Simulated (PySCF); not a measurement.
Species: C5H9NO2.
Structure used (PBE0-D3(BJ)/def2-SVP), in Å, numbered top down from 1:
```xyz
17
C5H9NO2 angstrom
O      1.6790    0.9794   -1.3596
N      1.9885    0.3125   -0.3974
O      3.1064   -0.0663   -0.1399
C      0.8894   -0.1330    0.5320
C      0.0801   -1.2344   -0.1714
C     -1.0826   -0.4943   -0.8238
C     -1.4546    0.5420    0.2337
C     -0.1066    1.0047    0.8109
H      1.4295   -0.4963    1.4128
H     -0.2949   -1.9183    0.6073
H      0.6943   -1.8344   -0.8590
H     -0.7360    0.0058   -1.7411
H     -1.9143   -1.1618   -1.0938
H     -2.0470    1.3771   -0.1672
H     -2.0606    0.0661    1.0225
H     -0.1587    1.2234    1.8867
H      0.2405    1.9165    0.3056
```

Jobs on this species (17 atoms, 62 electrons) with PySCF (density fitting). Hardware of each: AMD EPYC 7B13, one thread (shared host). The host was shared with other jobs, so the times are rough. Peak memory is the resident size of the whole Python process, interpreter and libraries included.

| level and settings | work | basis functions | SCF cycles | wall time | peak memory |
| --- | --- | --- | --- | --- | --- |
| wB97X-D/def2-SVPD, IEF-PCM water | 6 singlets by full TDDFT, polarisability | 238 | ? | ? | ? |
| wB97X-D/pcSseg-1, IEF-PCM chloroform | shieldings, ring-centre shieldings | 181 | 15 | 29 s | 1.2 GiB |
| wB97X-D/def2-SVPD, IEF-PCM chloroform | 6 singlets by full TDDFT, polarisability | 238 | 14 | 39 s | 1.2 GiB |
| wB97X-D/def2-SVPD | 6 singlets by full TDDFT, polarisability, dynamic polarisability | 238 | 15 | 48 s | 1.1 GiB |
| PBE0-D3(BJ)/def2-SVP, grid level 1 | geometry optimisation from a GFN2-xTB start shaken at random | 157 | 56 | 70 s | 0.73 GiB |
| PBE0/pcSseg-1, IEF-PCM chloroform | shieldings, ring-centre shieldings, charges and field gradients | 181 | 15 | 24 s | 1.2 GiB |
| WP04/pcSseg-1, IEF-PCM chloroform | shieldings, ring-centre shieldings | 181 | 15 | 21 s | 1.2 GiB |
| PBE0/pcSseg-1, IEF-PCM water | shieldings, ring-centre shieldings | 181 | 14 | 21 s | 1.3 GiB |

Question: Fill in the missing figures.

Answer: 
- wB97X-D/def2-SVPD, IEF-PCM water; 6 singlets by full TDDFT, polarisability: 39 s, 1.2 GiB, 15 SCF cycles

Question: What do all jobs in the table cost together?

Answer: About 4.8 min; the longest takes about 24 % of that, and about 3.3 times as long as the shortest.
